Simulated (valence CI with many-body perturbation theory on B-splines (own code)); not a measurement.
Questions on Fm XCVI

Method: valence CI with perturbative core correlation (CI+MBPT): three valence electrons over a frozen Dirac-Fock core [He], a basis of 9 s, 9 p, 8 d, 6 f, 3 g, 1 h functions for each j, with the one-electron correlation potential Σ1, the two-electron term Σ2, the three-electron term Σ3, Breit, model QED; selected CI, second order for the rest, scaled by the run's own slope (own B-spline code, finite nucleus).

No measured spectrum was set against this ion. As an estimate, large intervals hold to a few tenths of a per cent, small ones and those within an open d or f shell to about a per cent.

Levels are named by their leading jj configuration (3d3/2^4 stands for four electrons in 3d with j = 3/2), which in mixed levels can hold well under half, so a name can repeat and another be missing.

Rates and lifetimes use the calculated energies. Strong lines usually hold to 10 to 20 %, long lifetimes can be off by a factor of two.

(1) What is the ground level?

(2) How well does LS coupling describe the low levels?

(3) What is the ionisation energy?

(4) Name the longest-lived excited levels whose lifetime is computed, and their main decay.

(5) Where does the other parity begin?

## Answers

(1) (2s^2 2p1/2) J=1/2, composition 100 % 2s2 2p 2P°, g = 0.561.

(2) Among the lowest 20 levels the leading LS term, summed over configurations, holds 76 % on average. For single configurations the figures are 75 % in LS and 100 % in jj coupling. Terms mix most in the J = 1/2 level at 3797.1 × 10³ cm⁻¹, where the leading one holds 46 %.

(3) 39101 eV; NIST lists 39100 ± 400 eV (theoretical).

(4) (2s 2p1/2 2p3/2) J=5/2 at 53109 × 10³ cm⁻¹ lives 21.3 ps, mostly by E2 to (2s 2p1/2^2) J=1/2; (2s 2p1/2^2) J=1/2 at 3797.1 × 10³ cm⁻¹ lives 17.4 ps, mostly by E1 to (2s^2 2p1/2) J=1/2.

(5) At (2s 2p1/2^2) J=1/2, 3797.1 × 10³ cm⁻¹.

Timing: the calculation behind this took 11 s of wall time on one thread of Arm Neoverse V1. The host was shared, so the time is rough.
